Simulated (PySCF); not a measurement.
**Ionisation energy along the 15-electron series**

Calculated with PySCF 2.14 and a two-component X2C-1e Hamiltonian (Gaussian nucleus, no Breit or QED terms), each ion in its own even-tempered basis scaled to its charge; GMP2 freezes 1s2 and drops the highest virtual spinors. Values in eV. NIST values: (m) measured, (s) semi-empirical, (t) theoretical.

```csv
ion,configuration,GHF (spin-free),GMP2 (spin-free),GHF (screened spin-orbit),GMP2 (screened spin-orbit),NIST
Rf⁸⁹⁺,[Ne] 3s2 3p3,14114.0,14114.9,13585.4,13586.3,13600 ± 300 (t)
Sg⁹¹⁺,[Ne] 3s2 3p3,14775.3,14776.2,14199.3,14200.3,14200 ± 300 (t)
```

Question: Fill in the row of Db⁹⁰⁺.

Answer: configuration: [Ne] 3s2 3p3; GHF (spin-free): 14442.4; GMP2 (spin-free): 14443.2; GHF (screened spin-orbit): 13890.5; GMP2 (screened spin-orbit): 13891.4; NIST: 13900 ± 300 (t).
